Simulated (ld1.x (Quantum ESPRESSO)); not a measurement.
## Plane-wave convergence, PAW potential for vanadium

* Element: V (Z = 23)
* Generator: ld1.x (Quantum ESPRESSO) 7.5
* Type: PAW
* Functional: LDA (PZ)
* Relativity: scalar-relativistic
* Frozen core: [Ne] 3s2
* Valence charge: 11
* Reference configuration: 3p6 3d3.5 4s1.5 4p0
* Partial waves: 4s (bound): rcut 2.35, rcutus 3.20 bohr; 4s channel at 1.6 Ry: rcut 2.35, rcutus 3.20 bohr; 3p (bound): rcut 1.55, rcutus 1.85 bohr; 4p (bound, empty): rcut 1.55, rcutus 1.85 bohr; 3d (bound): rcut 1.55, rcutus 1.75 bohr; 3d channel at 2.75 Ry: rcut 1.55, rcutus 1.75 bohr; 4f channel at -0.1 Ry: rcut 2.75, rcutus 3.65 bohr; 4f channel at 0.3 Ry: rcut 2.75, rcutus 3.65 bohr
* Local potential: all-electron potential smoothed inside 3.20 bohr (lloc = -1)
* Core correction: Bessel-smoothed model core inside 1.60 bohr
* Augmentation charge: BESSEL, radius 1.30 bohr

The pseudo-atom Hamiltonian at the reference potential is diagonalised in spherical Bessel functions j_l(qr) that vanish at 20 bohr, with q² up to the cutoff. All-electron valence levels (Ry): 4s -0.3238, 3p -3.0860, 4p -0.0961, 3d -0.2804.

**Question.** How do the lowest levels (Ry) of each channel move with the cutoff, and are there ghosts?

**Answer.**

```
cutoff (Ry)     s #1     p #1     p #2     d #1    d #2    f #1  Σ f·Δε (mRy)
          8  -0.3238  -2.8037  -0.0530   0.0127  0.0766  0.1071        2719.8
         15  -0.3238  -3.0641  -0.0647  -0.1846  0.0573  0.1071         466.5
         21  -0.3238  -3.0831  -0.0707  -0.2603  0.0557  0.1071          87.8
         35  -0.3238  -3.0857  -0.0946  -0.2798  0.0551  0.1071           3.6
         45  -0.3238  -3.0859  -0.0958  -0.2800  0.0550  0.1071           1.6
         60  -0.3238  -3.0860  -0.0960  -0.2803  0.0550  0.1071           0.4
        400  -0.3238  -3.0860  -0.0961  -0.2804  0.0550  0.1071           0.0
```

Result: no extra level below or beside the all-electron valence levels (s, p, d, f tested); 10 mRy is reached at 35 Ry and 1 mRy at 50 Ry.

Test run stopped at test 1 of 9 (negative rho).

The calculation behind this took 1.6 s of wall time on one thread (processor not recorded).
